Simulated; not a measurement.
Values are calculated unless marked as measured or tabulated.
Task: All-electron atom: Es LII in [Kr] 4d10 4f2. Code: a radial shooting solver on a logarithmic mesh with Libxc functionals. Model: scalar-relativistic Kohn-Sham, LDA (Slater exchange, VWN5 correlation), spin-polarised, spherical densities, finite nucleus; open shells are filled with parallel spins first (spin-orbit coupling, left out, can overturn this in heavy ions); Fermi nuclear charge, rms radius 5.85 fm (estimated from 0.836 A^(1/3) + 0.57 fm). Some entries of the table are withheld. Estimate them.

| orbital | occ. | eigenvalue (hartree) | r(max) (bohr) |
|---|---|---|---|
| 1s down | 1 | -5195.012 | 0.007072 |
| 1s up | 1 | -5195.012 | 0.007072 |
| 2s up | 1 | -1073.183 | 0.04300 |
| 2s down | 1 | -1073.174 | 0.04300 |
| 2p up | 3 | -884.6009 | 0.03757 |
| 2p down | 3 | -884.5923 | 0.03757 |
| 3s up | 1 | -343.3503 | 0.1221 |
| 3s down | 1 | -343.2022 | 0.1221 |
| 3p up | 3 | -291.6114 | 0.1266 |
| 3p down | 3 | -291.4520 | 0.1265 |
| 3d up | 5 | -252.1522 | 0.1037 |
| 3d down | 5 | -252.0251 | 0.1037 |
| 4s up | 1 | -148.7997 | 0.2635 |
| 4s down | 1 | -148.6013 | 0.2636 |
| 4p up | 3 | -130.5776 | 0.2817 |
| 4p down | 3 | -130.3967 | 0.2818 |
| 4d up | 5 | -115.0801 | 0.2789 |
| 4d down | 5 | -114.8997 | 0.2790 |
| 4f up | 2 | (1) | 0.2294 |
| 4f down | 0 | (2) | 0.2296 |

Result: 
(1) 4f up eigenvalue (hartree): -101.1691
(2) 4f down eigenvalue (hartree): -100.9506

The calculation behind this took 0.22 s of wall time on one thread (processor not recorded).
